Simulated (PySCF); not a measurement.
C$_{2}$F$_{3}$O$_{2}$, charge -1, triplet, at a GFN2-xTB geometry of the parent state (a state made from the parent by changing its charge; the spin is typed, not shown lowest) (in this run its highest filled SCF level lies above zero, so its values depend strongly on the basis, on diffuse functions most of all); PySCF with MP2/STO-3G.

PySCF was given this input:
```python
from pyscf import gto, scf, mp

mol = gto.M(
    atom='''
O     1.46064015   -1.26075785    0.19324123
C     1.11662273   -0.10515873    0.01193788
O     1.70559003    0.94756873   -0.16051919
C    -0.52725742    0.05945993   -0.00506733
F    -1.12424353   -0.41863818    1.11869787
F    -0.96678271    1.33724450   -0.11999282
F    -1.11631080   -0.60975015   -1.03237168
''',
    basis='sto-3g',
    charge=-1,
    spin=2,
    verbose=5,
)

mf = scf.UHF(mol)
mf.kernel()

pt = mp.MP2(mf)
pt.kernel()
print('E(MP2) = %.10f' % pt.e_tot)
```

What the program printed (banner, timings and long lists left out):

```
PySCF version 2.14.0

[INPUT] verbose = 5
[INPUT] max_memory = 4000
[INPUT] num. atoms = 7
[INPUT] num. electrons = 56
[INPUT] charge = -1
[INPUT] spin (= nelec alpha-beta = 2S) = 2
[INPUT] symmetry False subgroup None
[INPUT] Mole.unit = angstrom
[INPUT] Symbol           X                Y                Z      unit          X                Y                Z       unit  Magmom
[...]
[INPUT] ---------------- BASIS SET ----------------
[INPUT] l, kappa, [nprim/nctr], expnt,             c_1 c_2 ...
[INPUT] F
[...]
                                30.360812         0.53532814
                                8.2168207         0.44463454
[...]
                                1.5022812         0.39951283
                                0.4885885         0.70011547
[...]
                                1.5022812         0.60768372
                                0.4885885         0.39195739
[INPUT] O
[...]
                                23.808861         0.53532814
                                6.4436083         0.44463454
[...]
                                1.1695961         0.39951283
                                0.380389          0.70011547
[...]
                                1.1695961         0.60768372
                                0.380389          0.39195739
[INPUT] C
[...]
                                13.045096         0.53532814
                                3.5305122         0.44463454
[...]
                                0.6834831         0.39951283
                                0.2222899         0.70011547
[...]
                                0.6834831         0.60768372
                                0.2222899         0.39195739

nuclear repulsion = 319.816385060299
number of shells = 21
number of NR pGTOs = 105
number of NR cGTOs = 35
basis = sto-3g
ecp = {}

******** <class 'pyscf.scf.uhf.UHF'> ********
method = UHF
initial guess = minao
damping factor = 0
level_shift factor = 0
DIIS = <class 'pyscf.scf.diis.CDIIS'>
diis_start_cycle = 1
diis_space = 8
diis_damp = 0
SCF conv_tol = 1e-09
SCF conv_tol_grad = None
SCF max_cycles = 50
direct_scf = True
direct_scf_tol = 1e-13
number electrons alpha = 29  beta = 27
Set gradient conv threshold to 3.16228e-05
E1 = -1348.6027314040361  E2 = 511.11901551921136  Ecoul = 567.8362448246888  Exc = -56.717229305477474
init E= -517.667330824526
cond(S) = 8.047078366601593

  alpha mo_energy =
[-26.36967366 -26.36827182 -26.36777767 -20.63067578 -20.6301848
[...]
  -0.10528642  -0.06369507  -0.05483676   0.2072123    0.77058544
   0.78662214   0.8137246    0.86640788   1.14914563   1.45113939]
  beta  mo_energy =
[-25.75672714 -25.74833608 -25.74661348 -19.83859104 -19.83668371
 -11.04185263 -10.72894811  -1.40003882  -1.30105656  -1.29629231
  -0.98176157  -0.87942817  -0.61571234  -0.46752254  -0.44827489
  -0.44749655  -0.31120581  -0.3097962   -0.28140729  -0.27115456
  -0.26549957  -0.26503861  -0.20401669  -0.16509073  -0.1508066
   0.04579631   0.12752165   0.41761357   0.69274212   0.79686402
   0.86367203   0.86407698   0.92345764   1.20584406   1.5028936 ]
multiplicity <S^2> = 2.0228921  2S+1 = 3.0152228
E1 = -1374.0518178312182  E2 = 537.9913705304724  Ecoul = 596.3789080669403  Exc = -58.3875375364679
cycle= 16 E= -516.244062240447  delta_E= -4.2e-10  |g|= 1.15e-05  |ddm|= 0.000135
  alpha mo_energy =
[-25.75704472 -25.74976509 -25.74826594 -19.85678105 -19.85473841
 -11.05351657 -10.74145927  -1.4070588   -1.30475799  -1.30374215
  -1.06268376  -0.96573505  -0.65308961  -0.51154988  -0.46325927
  -0.4553953   -0.33488853  -0.32607246  -0.32269269  -0.28776226
  -0.28278592  -0.26562783  -0.26479141  -0.26030275  -0.23266444
  -0.10528693  -0.06369639  -0.05483661   0.20721242   0.77058396
   0.78662092   0.81372415   0.86640672   1.14914629   1.45113984]
  beta  mo_energy =
[-25.75672604 -25.74833504 -25.74661282 -19.83860171 -19.83667546
 -11.04185745 -10.72894524  -1.40003922  -1.30105658  -1.29629236
  -0.9817614   -0.87942802  -0.61571286  -0.46752302  -0.4482753
  -0.44749711  -0.31120563  -0.30979595  -0.28140725  -0.27115504
  -0.26549951  -0.26503872  -0.2040164   -0.16509066  -0.15080715
   0.04579633   0.1275215    0.4176126    0.69274186   0.79686288
   0.863671     0.86407608   0.92345681   1.20584468   1.50289387]
multiplicity <S^2> = 2.0228921  2S+1 = 3.0152228
E1 = -1374.0518161296718  E2 = 537.9913688285845  Ecoul = 596.3789055636088  Exc = -58.38753673502424
Extra cycle  E= -516.244062240789  delta_E= -3.42e-10  |g|= 9.71e-06  |ddm|= 2.94e-05
converged SCF energy = -516.244062240789  <S^2> = 2.0228921  2S+1 = 3.0152228

******** <class 'pyscf.mp.ump2.UMP2'> ********
nocc = (np.int64(29), np.int64(27)), nmo = (35, 35)
transform (ia|jb) incore
E(UMP2) = -516.457950309792  E_corr = -0.213888069003546
E(SCS-UMP2) = -516.447926295423  E_corr = -0.203864054634675
E_corr(same-spin) = -0.0609249555802839
E_corr(oppo-spin) = -0.152963113423262
E(MP2) = -516.4579503098
```
